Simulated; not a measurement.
Isolated molecules relaxed with PBE0-D4/def2-TZVP; ΔE leaves out vibrations. CCSD(T)/CBS adds triple-zeta CCSD(T) − MP2 to the extrapolated MP2 energy (def2 sets, frozen cores). This one scheme is used for every species. Functionals use def2-TZVPP. B3LYP here is the variant with VWN-RPA as its local correlation; programs differ in this. Each species was taken in one conformer, which may not be the lowest.

`ClCC1CO1` + `BC` → `BCC1CO1` + `CCl`  (formal exchange of groups at a C–C bond)

`ClCC1CO1`:

```xyz
10

Cl   -0.088   -1.417   -1.999
C    -0.862   -0.414   -0.746
C     0.137    0.523   -0.146
C     0.868    0.163    1.060
O    -0.232    1.062    1.112
H    -1.677    0.127   -1.226
H    -1.269   -1.078    0.016
H     0.587    1.234   -0.836
H     0.695   -0.810    1.514
H     1.840    0.609    1.251
```

`BC`:

```xyz
7

B    -0.511    0.120    0.705
C     0.378   -0.015   -0.555
H    -0.033    0.392    1.770
H    -1.686   -0.110    0.657
H     1.304    0.563   -0.535
H     0.687   -1.076   -0.537
H    -0.139    0.126   -1.506
```

`BCC1CO1`:

```xyz
12

B    -0.147   -0.269   -1.985
C    -0.332    0.431   -0.610
C     0.500   -0.088    0.524
C     0.058   -0.041    1.914
O     0.009   -1.252    1.174
H    -0.954   -0.105   -2.854
H     0.830   -0.920   -2.220
H    -0.033    1.474   -0.829
H    -1.385    0.505   -0.318
H     1.574   -0.116    0.339
H     0.788   -0.018    2.719
H    -0.909    0.400    2.146
```

`CCl`:

Cartesian coordinates in Å:
```
C -0.056 0.112 0.075
Cl 0.627 -1.248 -0.834
H -1.130 -0.034 0.164
H 0.155 1.032 -0.465
H 0.404 0.138 1.060
```

```
         level  ΔE (kcal/mol)
       ωB97X-V            1.9
         B3LYP            1.9
 HF/def2-TZVPP            1.5
MP2/def2-TZVPP            2.4
```

What does CCSD(T)/CBS give? (Best estimate.)

The calculation gave: +2.0 kcal/mol. The listed levels differ from it by -0.1, -0.1, -0.5, 0.4 kcal/mol.

Largest T1 diagnostic among the species: 0.011.

CCSD(T)/CBS has its own doubt, a few kJ/mol and more with outer-core shells, so smaller differences from it don't rank the levels.

Wall times of runs on species here (5 to 12 atoms): PBE0-D4/def2-TZVPP single point (4 runs), 1.3 to 2.6 s each; wB97X-V/def2-TZVPP single point (4 runs), 3.7 to 7 s each; PBE0-D4/def2-TZVP relaxation (4 runs), 6.5 to 28 s each; PBE0-D4/def2-TZVP vibrational analysis (3 runs), 16 s to 2 min each; CCSD(T)/def2-TZVPP single point (4 runs), 3 s to 2.5 min each. They ran on 2 to 4 threads of Arm Neoverse V1 (where recorded). Some hosts were shared, and the program was a development build.
